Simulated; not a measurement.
Reaction (formal exchange of groups at the Si–O bond): `O[SiH2]OCF` + `C#CCS` → `C#C[SiH2]O` + `FCOCS`

Gas-phase electronic energies from the program, PBE0-D4/def2-TZVP geometries. CCSD(T)/CBS adds triple-zeta CCSD(T) − MP2 to the extrapolated MP2 energy (def2 sets, frozen cores). One conformer a species, not always the lowest.

```csv
species,MP2/def2-QZVPP energy (Eh)
`O[SiH2]OCF`,-580.23296
`C#CCS`,-514.15743
`C#C[SiH2]O`,-442.65860
`FCOCS`,-651.68710
```

(1) Work out ΔE.

Largest T1 diagnostic among the species: 0.012.

## Answers

(1) ΔE = (-442.65860) + (-651.68710) − (-580.23296) − (-514.15743) = 0.04469 Eh = +117.3 kJ/mol. CCSD(T)/CBS gives +111.3 kJ/mol.

From PBE to PBE0 (25 % exact exchange), in def2-TZVPP and without D4, ΔE moves by +5.9 kJ/mol.

Wall times of runs on species here: PBE0-D4/def2-TZVP vibrational analysis (3 runs), 97 s to 2.6 min each. They ran on 2 to 4 threads of various AMD EPYC, Arm Neoverse and Intel Xeon processors. Shared hosts; development build.
